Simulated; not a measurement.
Species: CF, charge 0, multiplicity 2. SMILES: [C]F
Structure (B3LYP-D3(BJ)/def2-TZVP minimum search):
```
C
F 1 1.2755
```
Charge 0, spin multiplicity 2.

B3LYP/6-311+G** beside other levels, property by property. Conventions: spin-orbit terms left out; non-relativistic; atomisation electronic, to ground-state atoms; six Cartesian d functions in 6-31G* and its kin unless marked 5d; 6-311+G** with 5d; each state is the SCF solution reached for its charge and spin; frozen cores in correlated levels; open shells spin-unrestricted. CBS marks a two-point X^-3 extrapolation of the correlation energy; Hartree-Fock from the larger set (for Q and 5 zeta extrapolated as (X+1)exp(-9√X)). First-principles rows: single points at B3LYP-D3(BJ) geometries, with unscaled harmonic terms from B3LYP/6-31G* at its own minima, enthalpies of formation by atomisation with measured atoms. Sets without +, aug- or the D of def2-TZVPD hold no diffuse functions, which anions need.

Coupled cluster is a level with limits of its own, used here on species with T1 under 0.025 (0.045 for open shells) and stable references: (a) CCSD(T)/CBS(aug-cc-pVTZ,aug-cc-pVQZ); (b) CCSD(T)/CBS(cc-pVQZ,cc-pV5Z).

```csv
property,B3LYP/6-311+G**,PBE/6-31G*,MP2/6-31G*,PBE/def2-TZVPD,to compare with
enthalpy of formation at 298 K (kcal/mol),61.2,43.8,63.0,46.4,58.9 coupled cluster (b)
atomisation energy (kcal/mol),129.9,147.3,128.1,144.7,132.2 coupled cluster (b)
vertical electron affinity to the triplet (eV),0.32,-1.31,-1.52,0.04,0.11 coupled cluster (a)
```

As the rows show:
- enthalpy of formation at 298 K: B3LYP/6-311+G** lies 2.3 kcal/mol above coupled cluster.
- atomisation energy: B3LYP/6-311+G** lies 2.3 kcal/mol below coupled cluster.
- vertical electron affinity to the triplet: B3LYP/6-311+G** lies 0.21 eV above coupled cluster.

The properties are those with a value to compare with, at most eight drawn at random. No case is left out for the size of its miss. Left out are saddle points of the reference geometry, anions that the best level run finds unbound, excited spin states, species near biochemistry, cases with under five habitual levels, runs that failed or whose electronic state is in doubt, and table entries that another table contradicts.
